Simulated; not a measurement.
# Two structures, one formula

The two ends of one reaction step of CH7NO2Si, singlet (PBE0-D4/def2-TZVP).

A:

```xyz
12
angstrom
Si -0.9615 1.0250 0.1586
C 1.4263 -1.3202 -0.3099
N -1.2214 1.4687 -1.3319
H 0.9387 -0.7741 -1.1198
O 0.0488 1.5538 1.3075
O -1.8242 -0.1748 0.8309
H 2.1065 -0.6547 0.2211
H 0.6773 -1.7102 0.3804
H 1.9886 -2.1526 -0.7326
H -0.7271 2.2126 -1.7980
H 0.0225 1.0948 2.1511
H -2.4744 -0.5683 0.2426
```

B:

Si1  (-0.158, 0.249, 0.208)
C2  (1.024, -1.177, 0.112)
N3  (-0.499, 0.740, -1.395)
H4  (0.179, 0.571, -2.120)
O5  (0.490, 1.423, 1.160)
O6  (-1.576, -0.115, 0.971)
H7  (1.192, -1.589, 1.109)
H8  (0.642, -1.976, -0.527)
H9  (1.992, -0.857, -0.281)
H10  (-1.004, 1.595, -1.572)
H11  (-0.050, 1.694, 1.903)
H12  (-2.233, -0.559, 0.434)
(Å)

Basis: def2-TZVPP; cores frozen in the correlated methods. B3LYP uses VWN-RPA correlation.

(1) Which structure is lower at CCSD(T), and by how much? (To be estimated.)

T1 diagnostic: at most 0.013.

## Answers

(1) Computed: B, by 50.80 kcal/mol (electronic energy, against the other). By their contacts, A is a complex of SiNH₃O₂ ([NH][Si]([OH])[OH]) + CH₄ and B is CH₇NO₂Si ([CH3][Si]([NH2])([OH])[OH]).

All methods give the same order:

| method | E(B) − E(A) (kcal/mol) |
| --- | --- |
| SPW92 | -53.86 |
| PBE-D4 | -47.66 |
| BLYP-D4 | -44.02 |
| r2SCAN-D4 | -50.41 |
| B97M-V | -49.27 |
| PBE0-D4 | -52.77 |
| B3LYP-D4 | -48.65 |
| r2SCAN0-D4 | -54.03 |
| BHLYP-D4 | -53.78 |
| CAM-B3LYP-D4 | -51.71 |
| wB97X-V | -53.13 |
| wB97M-V | -51.78 |
| B2PLYP | -48.80 |
| PBE-QIDH | -54.53 |
| RPA on PBE | -48.25 |
| HF | -54.18 |
| MP2 | -50.68 |
| CCSD | -52.05 |
| CCSD(T) | -50.80 |

Labels in which every atom is bracketed show which atoms are joined, not bond orders.

For scale, one of the runs: CCSD(T)/def2-TZVPP, 264 basis functions, launched by `dft run in.yaml --threads 8 --pin off --events-out ev --progress --plain --max-ram 19148MiB`. Time: 67 s of wall clock on 8 CPU threads of an Intel Xeon Platinum 8259CL; the host was shared. Peak host memory: 6.7 GiB.
